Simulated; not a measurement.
Results of a calculation; reference values are marked as such.
All-electron atom: U I in [Rn] 5f3 7s2 7p1 (not the ground configuration). Code: a radial shooting solver on a logarithmic mesh with Libxc functionals. Model: scalar-relativistic Kohn-Sham, PBE, spin-unpolarised, spherical densities, point nucleus.

Normalised radial functions P(r) = r R(r), r in bohr:

r	5p	6p
0.001743	0.0129	0.0052
0.002862	0.0281	0.0113
0.004662	0.0594	0.0239
0.007656	0.1216	0.0490
0.01257	0.2279	0.0917
0.02065	0.3593	0.1446
0.0339	0.3897	0.1564
0.05568	0.0769	0.0296
0.09143	-0.4838	-0.1952
0.1501	-0.2694	-0.1012
0.2465	0.7481	0.3011
0.4049	0.0013	-0.0568
0.6648	-1.3773	-0.4396
1.092	-0.7208	0.4559
1.793	-0.0748	0.8555
2.944	-0.0010	0.3268
4.835	0.0000	0.0340
7.939	0.0000	0.0006
13.04	0.0000	0.0000

5p: eigenvalue -209.65 eV, 3 radial nodes at r = 0.0597, 0.171, 0.405 bohr, <r> = 0.751 bohr, 90 % of the charge inside 1.07 bohr. 6p: eigenvalue -25.615 eV, 4 radial nodes at r = 0.0595, 0.169, 0.390, 0.886 bohr, <r> = 1.81 bohr, 90 % of the charge inside 2.60 bohr.

The run behind this took 0.19 s of wall time on one thread (processor not recorded).
